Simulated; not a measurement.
The californium ion Cf2+, configuration [Hg] 5f10 6p5 7s1 (not the ground configuration). Calculated with a radial shooting solver on a logarithmic mesh with Libxc functionals: scalar-relativistic Kohn-Sham, exchange-only LDA, spin-polarised, spherical densities, point nucleus; open shells are filled with parallel spins first (spin-orbit coupling, left out, can overturn this in heavy ions).

Normalised radial functions P(r) = r R(r), r in bohr:

```
   r/bohr * 6s up, o 7s up (the largest magnitude, 0.89, reaches the edge; | marks zero, & curves that meet)
0.0008236                             |o*
  0.00132                             |o *
 0.002117                             |o  *
 0.003394                             | o *
 0.005441                             | o *
 0.008654                             |o *
  0.01387                             &
  0.02224                        *  o |
  0.03566                       *   o |
  0.05717                             &
  0.09165                             |  o     *
   0.1469                             &
   0.2356                 *      o    |
   0.3777                             |   o     *
   0.6055                             |  o      *
   0.9629  *                o         |
    1.544   *                         o
    2.475                       *     |                  o
    3.968                             *              o
    6.361                             *  o
     10.2                             &
```

6s up: eigenvalue -75.047 eV, 5 radial nodes at r = 0.0136, 0.0570, 0.147, 0.322, 0.688 bohr, <r> = 1.29 bohr, 90 % of the charge inside 1.84 bohr. 7s up: eigenvalue -17.199 eV, 6 radial nodes at r = 0.0136, 0.0570, 0.147, 0.319, 0.669, 1.53 bohr, <r> = 3.18 bohr, 90 % of the charge inside 4.52 bohr.

Run time: the run behind this took 0.52 s of wall time on one thread (processor not recorded).
